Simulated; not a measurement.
Calculated with an electronic-structure code (gas phase, PBE0-D4/def2-TZVP geometries, no zero-point term in ΔE). CBS: MP2 limit from def2 TZ/QZ plus the TZ coupled-cluster correction, frozen cores. DFT in def2-TZVPP. B3LYP here is the variant with VWN-RPA as its local correlation; programs differ in this. For Ga outer-core shells are correlated without core-valence functions, which leaves a few kJ/mol of doubt a bond. Scalar relativity is left out up to krypton. One conformer a species, not always the lowest.

Reaction (redistribution): `[OH][Ga]([SH])[SiH2]F` + `BOC` → `C[O][Ga]([OH])[SH]` + `B[SiH2]F`

Problem. Is it downhill or uphill in electronic energy at CCSD(T)/CBS, and by how much? (Estimate.)

Solution. The calculation gave: Uphill: ΔE = +131.3 kJ/mol.

Problem. What do these levels give: PBE0-D4, ωB97X-V, ωB97M-V, PBE, PBE0, B3LYP, SCS-MP2/def2-TZVPP, CCSD/def2-TZVPP, CCSD(T)/def2-TZVPP, MP2/def2-QZVPP, HF/CBS(def2), CCSD/CBS(def2)? (Best estimate.)

Solution. The calculation gave: PBE0-D4 140.5, ωB97X-V 130.0, ωB97M-V 138.6, PBE 146.1, PBE0 140.8, B3LYP 142.0, SCS-MP2/def2-TZVPP 125.4, CCSD/def2-TZVPP 126.0, CCSD(T)/def2-TZVPP 128.2, MP2/def2-QZVPP 129.9, HF/CBS(def2) 121.2, CCSD/CBS(def2) 129.2 kJ/mol.

Largest T1 diagnostic among the species: 0.014.

From PBE to PBE0 (25 % exact exchange), in def2-TZVPP and without D4, ΔE moves by −5.3 kJ/mol. In def2-TZVPP, CCSD(T) changes the Hartree–Fock value by +6.8 kJ/mol (the triples alone add +2.1 kJ/mol) and MP2 changes it by +6.8 kJ/mol.

Wall times of runs on species here (7 to 10 atoms): PBE0-D4/def2-TZVPP single point (4 runs), 1 to 6 s each; PBE0-D4/def2-TZVP vibrational analysis (3 runs), 28 s to 2.2 min each. They ran on 2 to 4 threads of various AMD EPYC, Arm Neoverse and Intel Xeon processors (where recorded). Some hosts were shared, and the program was a development build.
